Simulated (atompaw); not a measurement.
# Cutoff test, C (Z = 6), PAW (atompaw)

| Item | Value |
| --- | --- |
| Element | carbon |
| Generator | atompaw 4.2.0.5 |
| Type | PAW |
| Functional | PBE |
| Relativity | scalar-relativistic |
| Frozen core | [He] |
| Valence charge | 4 |
| Reference configuration | 2s2 2p2 |
| Partial waves | 2s (bound): rc 1.30 bohr; 2s channel at 4.1 Ry: rc 1.30 bohr; 2p (bound): rc 2.40 bohr; 2p channel at 2.3 Ry: rc 2.40 bohr |
| Local potential | ultrasoft scheme with l = 2 at -0.5 Ry, radius 1.90 bohr |
| Core correction | smooth core density matched at 2.20 bohr |
| Augmentation charge | sinc compensation charge, radius 1.75 bohr; PAW radius 2.40 bohr; waves and projectors: custom polynom vanderbiltortho |

The pseudo-atom Hamiltonian at the reference potential is diagonalised in spherical Bessel functions j_l(qr) that vanish at 20 bohr, with q² up to the cutoff. All-electron valence levels (Ry): 2s -1.0107, 2p -0.3885.

Question: How do the lowest levels (Ry) of each channel move with the cutoff, and are there ghosts?

Answer:

```tsv
cutoff (Ry)	s #1	p #1	p #2	d #1	d #2	f #1	Σ f·Δε (mRy)
8	-0.9987	-0.3690	0.0325	0.0725	0.1709	0.1168	62.9
10	-0.9989	-0.3848	0.0322	0.0725	0.1709	0.1168	31.0
15	-1.0024	-0.3882	0.0321	0.0725	0.1709	0.1168	17.1
18	-1.0061	-0.3883	0.0321	0.0725	0.1709	0.1168	9.6
21	-1.0080	-0.3884	0.0321	0.0725	0.1709	0.1168	5.6
25	-1.0093	-0.3885	0.0321	0.0725	0.1709	0.1168	2.8
35	-1.0106	-0.3885	0.0321	0.0725	0.1709	0.1168	0.2
40	-1.0106	-0.3885	0.0321	0.0725	0.1709	0.1168	0.1
400	-1.0107	-0.3885	0.0321	0.0725	0.1709	0.1168	0.0
```

Result: no extra level below or beside the all-electron valence levels (s, p, d, f tested); 10 mRy is reached at 18 Ry and 1 mRy at 30 Ry.

Timing: the atompaw run behind this took 1.3 s (wall time) on one thread (processor not recorded).
